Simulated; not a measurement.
All-electron atom: Hs3+ in [Rn] 5f14 6d4 7s1. All-electron calculation, Dirac Kohn-Sham, PBEsol, spin-unpolarised, spherical densities, finite nucleus; open shells fill j = l - 1/2 first; Fermi nuclear charge, rms radius 5.97 fm (estimated from 0.836 A^(1/3) + 0.57 fm). Program: a radial shooting solver on a logarithmic mesh with Libxc functionals.

X-ray form factor f0, the Fourier transform of the density (f0(0) = 105):

| sin(theta)/lambda (1/angstrom) | f0 (electrons) |
|---|---|
| 0.05 | 104.013 |
| 0.1 | 101.260 |
| 0.15 | 97.252 |
| 0.2 | 92.568 |
| 0.25 | 87.672 |
| 0.3 | 82.854 |
| 0.4 | 73.963 |
| 0.5 | 66.308 |
| 0.6 | 59.857 |
| 0.8 | 49.921 |
| 1 | 42.800 |
| 1.25 | 36.310 |
| 1.5 | 31.306 |
| 2 | 23.474 |

Timing: the run behind this took 0.23 s of wall time on one thread (processor not recorded).
